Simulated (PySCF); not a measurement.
C5H15OSi2, charge +1, singlet, at a GFN2-xTB geometry (a state made from the parent by changing its charge), with bond 13-3 at 1.6 times its length; CAMB3LYP/STO-3G in PySCF.

PySCF was given this input:
```python
from pyscf import gto, scf, dft

mol = gto.Mole()
mol.atom = '''
    C     2.459563    1.924995    0.027060
    Si    1.752263    0.189164    0.149212
    C     2.771576   -1.363566    0.428247
    O     0.212559    0.029389    0.014130
    Si   -1.532947   -0.166308   -0.132547
    C    -1.878905    0.616340   -1.822671
    C    -1.751241   -2.046228   -0.043019
    C    -2.163668    0.803264    1.367604
    H     1.778177    2.596102   -0.496236
    H     3.413153    1.935126   -0.498351
    H     2.639068    2.347914    1.014946
    H     3.377455   -1.601641   -0.445143
    H     1.755160   -2.742154    0.758785
    H     3.460194   -1.245296    1.263583
    H    -1.323134    0.125475   -2.617537
    H    -1.620548    1.671937   -1.842892
    H    -2.932573    0.538919   -2.072135
    H    -1.398556   -2.451220    0.902252
    H    -2.798817   -2.315804   -0.135756
    H    -1.216893   -2.555123   -0.841434
    H    -3.247230    0.764924    1.420562
    H    -1.781338    0.398358    2.301114
    H    -1.880108    1.851586    1.322513
'''
mol.basis = 'sto-3g'
mol.charge = 1
mol.spin = 0
mol.verbose = 4
mol.build()

mf = dft.RKS(mol)
mf.xc = 'camb3lyp'
mf.conv_tol = 1e-12
mf.kernel()
mf.analyze()
```

Write the output that PySCF gives for this input, abridged.


```
PySCF version 2.14.0

[INPUT] verbose = 4
[INPUT] num. atoms = 23
[INPUT] num. electrons = 80
[INPUT] charge = 1
[INPUT] spin (= nelec alpha-beta = 2S) = 0
[INPUT] symmetry False subgroup None
[INPUT] Mole.unit = angstrom
[INPUT] Symbol           X                Y                Z      unit          X                Y                Z       unit  Magmom
[INPUT]  1 C      2.459563000000   1.924995000000   0.027060000000 AA    4.647900456114   3.637713341157   0.051135988931 Bohr   0.0
[INPUT]  2 Si     1.752263000000   0.189164000000   0.149212000000 AA    3.311297168209   0.357468152627   0.281969814499 Bohr   0.0
[INPUT]  3 C      2.771576000000  -1.363566000000   0.428247000000 AA    5.237519573418  -2.576766292769   0.809269543667 Bohr   0.0
[INPUT]  4 O      0.212559000000   0.029389000000   0.014130000000 AA    0.401678295311   0.055537161075   0.026701830140 Bohr   0.0
[INPUT]  5 Si    -1.532947000000  -0.166308000000  -0.132547000000 AA   -2.896849993474  -0.314276572324  -0.250477528633 Bohr   0.0
[INPUT]  6 C     -1.878905000000   0.616340000000  -1.822671000000 AA   -3.550615864076   1.164713799614  -3.444349005187 Bohr   0.0
[INPUT]  7 C     -1.751241000000  -2.046228000000  -0.043019000000 AA   -3.309365868109  -3.866810508417  -0.081294128153 Bohr   0.0
[INPUT]  8 C     -2.163668000000   0.803264000000   1.367604000000 AA   -4.088739944485   1.517948965723   2.584397006860 Bohr   0.0
[INPUT]  9 H      1.778177000000   2.596102000000  -0.496236000000 AA    3.360267531001   4.905921771436  -0.937750133150 Bohr   0.0
[INPUT] 10 H      3.413153000000   1.935126000000  -0.498351000000 AA    6.449924391238   3.656858156525  -0.941746903903 Bohr   0.0
[INPUT] 11 H      2.639068000000   2.347914000000   1.014946000000 AA    4.987115744104   4.436914424032   1.917969971223 Bohr   0.0
[INPUT] 12 H      3.377455000000  -1.601641000000  -0.445143000000 AA    6.382464948043  -3.026662839875  -0.841198356267 Bohr   0.0
[INPUT] 13 H      1.755160000000  -2.742154000000   0.758785000000 AA    3.316771704792  -5.181920051381   1.433895837428 Bohr   0.0
[INPUT] 14 H      3.460194000000  -1.245296000000   1.263583000000 AA    6.538818997863  -2.353268384016   2.387825805656 Bohr   0.0
[INPUT] 15 H     -1.323134000000   0.125475000000  -2.617537000000 AA   -2.500360886100   0.237113385480  -4.946428050916 Bohr   0.0
[INPUT] 16 H     -1.620548000000   1.671937000000  -1.842892000000 AA   -3.062391891712   3.159503027527  -3.482561157152 Bohr   0.0
[INPUT] 17 H     -2.932573000000   0.538919000000  -2.072135000000 AA   -5.541759810294   1.018409313324  -3.915767643126 Bohr   0.0
[INPUT] 18 H     -1.398556000000  -2.451220000000   0.902252000000 AA   -2.642887809867  -4.632134471056   1.705009175341 Bohr   0.0
[INPUT] 19 H     -2.798817000000  -2.315804000000  -0.135756000000 AA   -5.288997602777  -4.376235318172  -0.256541659766 Bohr   0.0
[INPUT] 20 H     -1.216893000000  -2.555123000000  -0.841434000000 AA   -2.299594492900  -4.828482684577  -1.590079811897 Bohr   0.0
[INPUT] 21 H     -3.247230000000   0.764924000000   1.420562000000 AA   -6.136375363471   1.445496866107   2.684473122964 Bohr   0.0
[INPUT] 22 H     -1.781338000000   0.398358000000   2.301114000000 AA   -3.366240955280   0.752787519529   4.348475241402 Bohr   0.0
[INPUT] 23 H     -1.880108000000   1.851586000000   1.322513000000 AA   -3.552889204604   3.498990436079   2.499187366177 Bohr   0.0

nuclear repulsion = 547.813957465351
number of shells = 43
number of NR pGTOs = 189
number of NR cGTOs = 63
basis = sto-3g
ecp = {}

******** <class 'pyscf.dft.rks.RKS'> ********
method = RKS
initial guess = minao
damping factor = 0
level_shift factor = 0
DIIS = <class 'pyscf.scf.diis.CDIIS'>
diis_start_cycle = 1
diis_space = 8
diis_damp = 0
SCF conv_tol = 1e-12
SCF conv_tol_grad = None
SCF max_cycles = 50
direct_scf = True
direct_scf_tol = 1e-13
XC library pyscf.dft.libxc version 7.1.2
    S. Lehtola, C. Steigemann, M. J. T. Oliveira, and M. A. L. Marques,  SoftwareX 7, 1–5 (2018)
XC functionals = camb3lyp
    T. Yanai, D. P. Tew, and N. C. Handy,  Chem. Phys. Lett. 393, 51 (2004)
radial grids:
    Treutler-Ahlrichs [JCP 102, 346 (1995); DOI:10.1063/1.469408] (M4) radial grids

becke partition: Becke, JCP 88, 2547 (1988); DOI:10.1063/1.454033
pruning grids: <function nwchem_prune>
grids dens level: 3
symmetrized grids: False
atomic radii adjust function: <function treutler_atomic_radii_adjust>
small_rho_cutoff = 0
Set gradient conv threshold to 1e-06
Initial guess from minao.
tot grids = 270152
init E= -843.471054752271
  HOMO = -0.336234778080562  LUMO = -0.0385415932578269  gap/eV = 8.10064
cycle= 1 E= -843.105302768284  delta_E= 0.366  |g|= 0.665  |ddm|=  5.5
  HOMO = -0.214652551538198  LUMO = -0.0497323726726892  gap/eV = 4.48771
cycle= 2 E= -842.783661373213  delta_E= 0.322  |g|= 1.38  |ddm|= 2.43
  HOMO = -0.419212521124426  LUMO = -0.105721996088027  gap/eV = 8.53051
cycle= 3 E= -843.281135597439  delta_E= -0.497  |g|= 0.0974  |ddm|=  1.5
  HOMO = -0.422509367694999  LUMO = -0.0931853424962409  gap/eV = 8.96136
cycle= 4 E= -843.283737070156  delta_E= -0.0026  |g|= 0.0412  |ddm|= 0.166
  HOMO = -0.425201516269136  LUMO = -0.0886344384598499  gap/eV = 9.15846
cycle= 5 E= -843.284247169036  delta_E= -0.00051  |g|= 0.0114  |ddm|= 0.0596
  HOMO = -0.426481655959063  LUMO = -0.0889417112575949  gap/eV = 9.18493
cycle= 6 E= -843.284292973435  delta_E= -4.58e-05  |g|= 0.0023  |ddm|= 0.018
  HOMO = -0.426618051090551  LUMO = -0.0890326330897402  gap/eV = 9.18617
cycle= 7 E= -843.284295112296  delta_E= -2.14e-06  |g|= 0.000377  |ddm|= 0.00425
  HOMO = -0.426549701113312  LUMO = -0.0890423036249288  gap/eV = 9.18404
cycle= 8 E= -843.284295176893  delta_E= -6.46e-08  |g|= 0.000134  |ddm|= 0.000826
  HOMO = -0.426559343182834  LUMO = -0.0890317761187495  gap/eV = 9.18459
cycle= 9 E= -843.28429518278  delta_E= -5.89e-09  |g|= 5.63e-05  |ddm|= 0.000213
  HOMO = -0.426571412451548  LUMO = -0.0890269791830239  gap/eV = 9.18505
cycle= 10 E= -843.284295183864  delta_E= -1.08e-09  |g|= 6.73e-06  |ddm|= 9.37e-05
  HOMO = -0.426572176425931  LUMO = -0.0890287252847724  gap/eV = 9.18503
cycle= 11 E= -843.284295183894  delta_E= -2.91e-11  |g|= 9.27e-07  |ddm|= 1.75e-05
  HOMO = -0.426571860853826  LUMO = -0.0890282600387211  gap/eV = 9.18503
cycle= 12 E= -843.284295183888  delta_E= 5.46e-12  |g|= 4.1e-07  |ddm|= 2.42e-06
  HOMO = -0.426571927111812  LUMO = -0.0890283031070225  gap/eV = 9.18503
cycle= 13 E= -843.284295183893  delta_E= -4.77e-12  |g|= 1.22e-07  |ddm|= 1.12e-06
  HOMO = -0.426571940038587  LUMO = -0.0890283242287087  gap/eV = 9.18503
cycle= 14 E= -843.284295183894  delta_E= -6.82e-13  |g|= 5.16e-08  |ddm|= 4.64e-07
  HOMO = -0.426571923151472  LUMO = -0.0890283118742862  gap/eV = 9.18503
Extra cycle  E= -843.284295183886  delta_E= 7.05e-12  |g|= 3.83e-08  |ddm|= 1.89e-07
converged SCF energy = -843.284295183886
**** SCF Summaries ****
Total Energy =                        -843.284295183886456
Nuclear Repulsion Energy =             547.813957465351336
One-electron Energy =                -2239.437676763623131
Two-electron Energy =                  848.339424114385338
Two-electron Coulomb Energy =          931.104720944183441
DFT Exchange-Correlation Energy =      -82.765296829798146
HOMO-LUMO gap [eV] =                     9.185029505048334
**** MO energy ****
MO #1   energy= -65.7213408646907  occ= 2
MO #2   energy= -65.6713280568389  occ= 2
MO #3   energy= -19.1084906140227  occ= 2
MO #4   energy= -10.2358556915904  occ= 2
MO #5   energy= -10.2357566537278  occ= 2
MO #6   energy= -10.1817034454776  occ= 2
MO #7   energy= -10.1812719001754  occ= 2
MO #8   energy= -10.1792361109794  occ= 2
MO #9   energy= -5.44227597871944  occ= 2
MO #10  energy= -5.38244206637278  occ= 2
MO #11  energy= -3.744438504698    occ= 2
MO #12  energy= -3.74368440186592  occ= 2
MO #13  energy= -3.740751797115    occ= 2
MO #14  energy= -3.68620842049662  occ= 2
MO #15  energy= -3.68195326343554  occ= 2
MO #16  energy= -3.68183865730806  occ= 2
MO #17  energy= -1.19338375116379  occ= 2
MO #18  energy= -0.9320788330369   occ= 2
MO #19  energy= -0.904967591476282 occ= 2
MO #20  energy= -0.890679780308766 occ= 2
MO #21  energy= -0.86688045165212  occ= 2
MO #22  energy= -0.86575053335085  occ= 2
MO #23  energy= -0.746413203434501 occ= 2
MO #24  energy= -0.638542198168289 occ= 2
MO #25  energy= -0.620331488205745 occ= 2
MO #26  energy= -0.614644700294693 occ= 2
MO #27  energy= -0.602458930006309 occ= 2
MO #28  energy= -0.593357299372994 occ= 2
MO #29  energy= -0.58520279024831  occ= 2
MO #30  energy= -0.582143891837011 occ= 2
MO #31  energy= -0.571891667840657 occ= 2
MO #32  energy= -0.563553513740098 occ= 2
MO #33  energy= -0.559303848701858 occ= 2
MO #34  energy= -0.55564321818953  occ= 2
MO #35  energy= -0.539358645705204 occ= 2
MO #36  energy= -0.514592594868286 occ= 2
MO #37  energy= -0.493533011809127 occ= 2
MO #38  energy= -0.469618397663296 occ= 2
MO #39  energy= -0.453947672049662 occ= 2
MO #40  energy= -0.426571923151472 occ= 2
MO #41  energy= -0.0890283118742862 occ= 0
MO #42  energy= -0.028387957927327 occ= 0
MO #43  energy= 0.0145626902203599 occ= 0
MO #44  energy= 0.122982486116092  occ= 0
MO #45  energy= 0.148615694049654  occ= 0
MO #46  energy= 0.233894592605363  occ= 0
MO #47  energy= 0.243955724439927  occ= 0
MO #48  energy= 0.268417509417652  occ= 0
 ** Mulliken pop on meta-lowdin orthogonal AOs  **
 ** Mulliken pop  **
 ** Mulliken atomic charges  **
charge of    0C =     -0.28206
charge of    1Si =      0.86436
charge of    2C =     -0.23467
charge of    3O =     -0.31128
charge of    4Si =      0.80518
charge of    5C =     -0.30037
charge of    6C =     -0.30217
charge of    7C =     -0.30008
charge of    8H =      0.08334
charge of    9H =      0.08647
charge of   10H =      0.08753
charge of   11H =      0.07974
charge of   12H =      0.06087
charge of   13H =      0.07943
charge of   14H =      0.06145
charge of   15H =      0.06212
charge of   16H =      0.07186
charge of   17H =      0.06047
charge of   18H =      0.07086
charge of   19H =      0.06103
charge of   20H =      0.07205
charge of   21H =      0.06160
charge of   22H =      0.06227

WARN: System has nonzero charge 1; the dipole moment is origin-dependent.
Location of origin: [0. 0. 0.]

Dipole moment(X, Y, Z, Debye):  3.67197,  0.34842,  0.34940
```
